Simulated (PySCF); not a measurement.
## Telling isomers of C4H6F2O2 apart by NMR

Rapidly exchanging positions averaged, one computed conformer, in vacuum, relativity neglected. Structure optimised with GFN2-xTB; shieldings: GIAO PBE0/pcSseg-1; PySCF 2.14.0 with density-fitted response routines.

Chemical shifts δ = σref − σ; ¹H and ¹³C against TMS, all at this level. Splittings of carbon signals by F and P are missing where no couplings were computed. Where no couplings were computed, multiplicities follow the n + 1 count of equivalent neighbours, and m marks all less simple cases (inequivalent or close neighbours, rings, F or P nearby). Shifts are as computed. Against solution values, carbons near 30 ppm lie about +3 ppm off and those near 130 ppm about +5 ppm. Of 1211 compounds with measured shifts, 218 miss one by over three times the rms of a fit or turn the order of signals round; such compounds aren't used in these exercises.

(1) Tabulate the signals of `C[C@@]1(OC(F)F)CO1`, `FC1(F)OCCCO1` and their relative energies.

(2) What is the quickest way to tell C[C@@]1(OC(F)F)CO1 from FC1(F)OCCCO1?

Results:

(1) 
| SMILES | carbon types | δC | δH | E rel. (kcal/mol) |
| --- | --- | --- | --- | --- |
| C[C@@]1(OC(F)F)CO1 | 1×C 1×CH 1×CH2 1×CH3 | 123.8, 80.1, 53.1, 22.6 | 6.58 (m, 1H), 2.89 (m, 1H), 2.45 (m, 1H), 1.80 (s, 3H) | 27.1 |
| FC1(F)OCCCO1 | 1×C 3×CH2 | 129.4, 67.7, 26.6 | 4.37 (m, 4H), 1.68 (m, 2H) | 0.0 |

Energies are electronic energies at PBE0/pcSseg-1 on these geometries, without zero-point or thermal terms, each for the one conformer computed, which needn't be the lowest.

(2) Count the carbon signals: 4 against 3. The first has an sp3 CH bonded to 2 F and O at 123.8 ppm, the second an sp3 carbon bearing two oxygens (C) at 129.4 ppm. In the proton spectra the most deshielded non-exchanging signals are 6.58 (m, 1H) and 4.37 (m, 4H).

Cost: of two timed runs behind this (PBE0/pcSseg-1 NMR shielding; inputs of 14 atoms), the shorter took 18 s of wall time and the longer 33 s, on one thread (processor not recorded).
